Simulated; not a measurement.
All-electron atom: neutral phosphorus in [He] 2s2 2p5 3s2 3p3 3d1 (not the ground configuration). All-electron calculation, scalar-relativistic Kohn-Sham, HCTH/407, spin-unpolarised, spherical densities, finite nucleus; Fermi nuclear charge, rms radius 3.1889 fm. Program: a radial shooting solver on a logarithmic mesh with Libxc functionals.

Normalised radial functions P(r) = r R(r), r in bohr:

r,3s,3d
0.01633,0.1313,0.0000
0.01886,0.1455,0.0000
0.02178,0.1601,0.0000
0.02516,0.1748,0.0000
0.02905,0.1890,0.0001
0.03355,0.2020,0.0001
0.03875,0.2128,0.0002
0.04475,0.2204,0.0003
0.05168,0.2234,0.0004
0.05968,0.2202,0.0006
0.06893,0.2090,0.0008
0.07961,0.1882,0.0012
0.09193,0.1561,0.0018
0.1062,0.1117,0.0026
0.1226,0.0545,0.0037
0.1416,-0.0146,0.0053
0.1635,-0.0934,0.0075
0.1889,-0.1777,0.0104
0.2181,-0.2610,0.0144
0.2519,-0.3348,0.0197
0.2909,-0.3892,0.0266
0.3387,-0.4137,0.0358
0.3911,-0.3956,0.0469
0.4517,-0.3306,0.0604
0.5217,-0.2170,0.0764
0.6025,-0.0597,0.0952
0.6958,0.1294,0.1164
0.8036,0.3318,0.1400
0.928,0.5259,0.1660
1.072,0.6898,0.1940
1.238,0.8034,0.2231
1.429,0.8498,0.2511
1.651,0.8224,0.2752
1.907,0.7324,0.2947
2.202,0.6004,0.3088
2.543,0.4511,0.3174
2.937,0.3100,0.3225
3.392,0.1950,0.3274
3.917,0.1117,0.3321
4.524,0.0574,0.3326
5.224,0.0260,0.3251
6.033,0.0101,0.3099
6.968,0.0033,0.2892
8.047,0.0009,0.2640
9.294,0.0002,0.2359
10.73,0.0000,0.2067
12.4,0.0000,0.1774
14.32,0.0000,0.1485
16.53,0.0000,0.1181
19.09,0.0000,0.0746
22.05,0.0000,0.0373
25.47,0.0000,0.0163
29.41,0.0000,0.0063

3s: eigenvalue -21.551 eV, 2 radial nodes at r = 0.138, 0.632 bohr, <r> = 1.70 bohr, 90 % of the charge inside 2.56 bohr. 3d: eigenvalue -0.677 eV, 0 radial nodes, <r> = 7.02 bohr, 90 % of the charge inside 13.3 bohr.

Empty levels of this run are not shown, since the potential may be unsettled where no density lies.

Time and hardware: the run behind this needed 0.21 s of wall time on one thread (processor not recorded).
